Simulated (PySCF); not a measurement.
Compound: ZrCp2Cl2, C10H10Cl2Zr (singlet state).
Bonds: Zr1–C2, Zr1–C3, Zr1–C4, Zr1–C5, Zr1–C6, Zr1–C12, Zr1–C13, Zr1–C14, Zr1–C15, Zr1–C16, Zr1–Cl22, Zr1–Cl23, C2–C3, C2–C6, C3–C4, C4–C5, C5–C6, C12–C13, C12–C16, C13–C14, C14–C15, C15–C16. Hydrogens: H7 on C2; H8 on C3; H9 on C4; H10 on C5; H11 on C6; H17 on C12; H18 on C13; H19 on C14; H20 on C15; H21 on C16.

Level of theory: PySCF, PBE0-D3(BJ)/def2-SVP geometry optimisation, gas phase, def2 core potentials past Kr.

Q: How far are the bound atoms from Zr1?

A: 12 atoms: Cl22 2.412 Å, Cl23 2.419 Å, C16 2.497 Å, C6 2.498 Å, C12 2.498 Å, C3 2.509 Å, C2 2.511 Å, C13 2.522 Å, C14 2.525 Å, C15 2.531 Å, C4 2.534 Å, C5 2.535 Å. The nearest atom not counted as bound is H11, at 3.16 Å (others tie with it).

Q: List the angles at Zr1, the widest 15.

A: 
```
       angle  degrees  distance of the outer atoms (Å)
  C4–Zr1–C14    168.3                             5.03
  C5–Zr1–C15    161.6                             5.00
  C5–Zr1–C14    159.3                             4.98
  C4–Zr1–C13    157.8                             4.96
  C3–Zr1–C14    142.1                             4.76
  C4–Zr1–C15    138.3                             4.73
  C3–Zr1–C13    136.8                             4.68
  C6–Zr1–C14    135.7                             4.65
C16–Zr1–Cl23    134.2                             4.53
 C6–Zr1–Cl22    133.9                             4.52
C12–Zr1–Cl22    132.8                             4.50
  C6–Zr1–C15    132.6                             4.61
 C3–Zr1–Cl23    131.5                             4.49
  C4–Zr1–C12    131.1                             4.58
  C5–Zr1–C16    130.4                             4.57
```

Q: Describe the arrangement about Zr1 in numbers.

A: Angles from 32.2° to 168.3°. Some of the bound atoms are bonded to each other. The Zr–C distances aren't all alike: 2.497 to 2.535 Å.

Q: What are the other bond lengths?

A: C2–C3 and 4 like bonds 1.411 Å; C2–C6 and 4 like bonds 1.420 Å. (A selection.)

Q: Give some angles away from the centre.

A: Zr1–C2–C3 73.6°, C3–C2–C6 108.0°, Zr1–C3–C4 74.6°, Zr1–C5–C6 72.2°.

Q: What are the rotational constants (commonest isotopes, rigid rotor)?

A: A = 692.6, B = 569.5, C = 549.1 MHz: an asymmetric top.

Point group: near Cs, missed by 0.40 Å at most; the miss may be what the optimiser left on a soft mode. Charge 0, singlet. No frequency check.

The PBE0-D3(BJ)/def2-SVP geometry optimisation behind this (23 atoms in its input) needed 13 min (wall time) on 2 threads of Intel Xeon Platinum 8259CL, with a peak memory of 1.8 GiB. The host was shared with other jobs, which can slow a run.
